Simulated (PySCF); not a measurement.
Below is a simulated gas-phase Si 2p photoelectron spectrum of `CO[SiH2]OC` (Si(OMe)2H2).

Every computed line was given a Gaussian of 0.8 eV full width at half maximum and an area set by the number of equivalent atoms (split 2:1 within a doublet); the highest printed point is 100. The calculation used delta-SCF UKS SCAN, pcX-2 on the ionised atom, pcseg-1 elsewhere, spin-free X2C (PySCF).

```json
{"binding energy (eV)": "106.5", "intensity": "0"}
{"binding energy (eV)": "106.6", "intensity": "1"}
{"binding energy (eV)": "106.7", "intensity": "1"}
{"binding energy (eV)": "106.8", "intensity": "3"}
{"binding energy (eV)": "106.9", "intensity": "7"}
{"binding energy (eV)": "107.0", "intensity": "13"}
{"binding energy (eV)": "107.1", "intensity": "22"}
{"binding energy (eV)": "107.2", "intensity": "34"}
{"binding energy (eV)": "107.3", "intensity": "50"}
{"binding energy (eV)": "107.4", "intensity": "67"}
{"binding energy (eV)": "107.5", "intensity": "82"}
{"binding energy (eV)": "107.6", "intensity": "94"}
{"binding energy (eV)": "107.7", "intensity": "100"}
{"binding energy (eV)": "107.8", "intensity": "100"}
{"binding energy (eV)": "107.9", "intensity": "95"}
{"binding energy (eV)": "108.0", "intensity": "88"}
{"binding energy (eV)": "108.1", "intensity": "79"}
{"binding energy (eV)": "108.2", "intensity": "71"}
{"binding energy (eV)": "108.3", "intensity": "62"}
{"binding energy (eV)": "108.4", "intensity": "53"}
{"binding energy (eV)": "108.5", "intensity": "43"}
{"binding energy (eV)": "108.6", "intensity": "33"}
{"binding energy (eV)": "108.7", "intensity": "24"}
{"binding energy (eV)": "108.8", "intensity": "16"}
{"binding energy (eV)": "108.9", "intensity": "10"}
{"binding energy (eV)": "109.0", "intensity": "5"}
{"binding energy (eV)": "109.1", "intensity": "3"}
{"binding energy (eV)": "109.2", "intensity": "1"}
{"binding energy (eV)": "109.3", "intensity": "1"}
{"binding energy (eV)": "109.4", "intensity": "0"}
{"binding energy (eV)": "109.5", "intensity": "0"}
```

Problem. How many maxima does the curve show, and how many computed lines lie under it?

Solution. The curve has 1 maximum (at 107.7 eV). Under it lie 2 lines from 1 inequivalent silicon site, drawn as a 2p3/2, 2p1/2 pair. At this width some lines have no maximum of their own.

Problem. Decompose the envelope and assign each component. Bonds: Si1–O2, Si1–O7, O2–C3, O7–C8. Hydrogens: H12, H13 on Si1; H4, H5, H6 on C3; H9, H10, H11 on C8.

Solution. 
| position (eV) | relative area | line | atoms | environment |
| --- | --- | --- | --- | --- |
| 107.67 | 0.67 | Si 2p3/2 | Si1 | silicon bonded to 2 O and 2 H |
| 108.30 | 0.33 | Si 2p1/2 | Si1 | silicon bonded to 2 O and 2 H |

Problem. What are the centre and the root-mean-square width of the whole band?

Solution. The area-weighted mean of the lines is 107.88 eV. Their own spread about it is 0.30 eV (rms) and each Gaussian has σ = 0.8/2.355 = 0.34 eV; the variances add, which gives 0.45 eV.

No satellites, vibrations or lifetime broadening are included. The 2p values aren't plain energy differences: one relaxed spin-free 2p hole is combined with a matrix within the shell (ground-state 2p orbital-energy differences and spin–orbit coupling). 2p3/2, the mean of its two sublevels, lies a third of the splitting below the shell's mean and 2p1/2 two thirds above it; the statistical areas are 2:1. 2p1/2 minus 2p3/2 (ligand field included): Si 0.63 eV. Isolated species at its PBE0-D3(BJ)/def2-SVP geometry (one conformer only).

Cost: the PySCF run behind this (13 atoms in its input) took 23 s of wall time on one thread of Arm Neoverse V1, with a peak memory of 0.47 GiB. The host was shared, so the time is rough.
